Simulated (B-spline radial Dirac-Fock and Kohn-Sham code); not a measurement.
## Scattering functions of Bk⁷¹⁺

System: Bk⁷¹⁺, [Ar] 3d8.

Method: configuration-average Dirac-Fock orbitals. Computed with a radial finite-basis atomic code. f₀ is the Fourier transform of the spherical electron density, S the Waller-Hartree incoherent function, and s = sin θ/λ. The electron scattering factor follows from the Mott-Bethe formula f_e = 0.023934 Å⁻¹·(Z − f₀)/s².

```
s (Å⁻¹)      f₀       S  f_e (Å)
      0  26.000   0.000        –
   0.05  25.994   0.005  679.785
    0.1  25.975   0.022  169.990
   0.15  25.945   0.049   75.584
    0.2  25.902   0.086   42.542
   0.25  25.847   0.135   27.248
    0.3  25.779   0.193   18.940
   0.35  25.700   0.262   13.930
    0.4  25.610   0.342   10.679
   0.45  25.507   0.431    8.450
    0.5  25.394   0.530    6.855
    0.6  25.133   0.756    4.778
    0.7  24.830   1.017    3.525
    0.8  24.486   1.312    2.712
    0.9  24.105   1.637    2.154
      1  23.689   1.990    1.755
    1.1  23.240   2.367    1.459
    1.2  22.762   2.765    1.234
    1.4  21.733   3.614    0.919
    1.6  20.626   4.511    0.714
    1.8  19.470   5.433    0.573
      2  18.290   6.362    0.471
    2.5  15.381   8.611    0.313
      3  12.754  10.644    0.224
    3.5  10.569  12.411    0.169
      4   8.869  13.924    0.132
      5   6.705  16.338    0.086
      6   5.578  18.160    0.061
```

f₀ starts at the number of electrons, 26, and has fallen to half at s ≈ 2.95 Å⁻¹. The sum of ⟨r²⟩ over the electrons is 0.3344 bohr². For an ion f_e diverges as s goes to zero, because of the net charge.
